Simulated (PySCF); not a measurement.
## Vertical ionisation of several complexes

Computed with PySCF 2.14.0, PBE, def2-SVP on the ligands and scalar-relativistic core potentials on the metal (def2; Stuttgart 1997 for actinides; CRENBL for Ra), no spin-orbit coupling, vacuum. One electron is taken off at the relaxed geometry; the lower of the one or two spin states computed is given. Charges are Mulliken's.

```tsv
compound	state	point group	M–first ligand (Å)	ionisation energy (eV)	−ε(HOMO) (eV)	state after	change of charge on M (e)	spin on M after (e)
Bi(CH3)2F3	singlet	D3h	2.256	10.24	7.27	doublet	0.12	0.02
Tl(NC)	singlet	C∞v	2.303	9.14	5.56	doublet	0.39	0.14
ThO(NH)	singlet	Cs	1.903	7.87	4.67	doublet	0.69	0.09
Pb(SH)4	singlet	C1, nearly S4	2.551	8.58	6.22	doublet	0.04	-0.04
```

Question: What follows for compound HfH4, state singlet, point group Td, M–first ligand (Å) 1.854?

Answer: ionisation energy (eV): 10.46, −ε(HOMO) (eV): 7.07, state after: doublet, change of charge on M (e): 0.22, spin on M after (e): 0.21.

One start shape was tried for each compound. Distances are means of the shortest metal–ligand contacts. Open shells may have lower solutions than those found. Not shown here to be minima: Bi(CH3)2F3, ThO(NH), Pb(SH)4. Ligands: NC cyanide bound by N.

Run times: 16 timed runs behind this (inputs of 3 to 12 atoms) took 2.2 s to 3.5 min of wall time each (median 13 s), on 2 threads of various AMD EPYC and Arm Neoverse processors. The hosts were shared with other jobs.
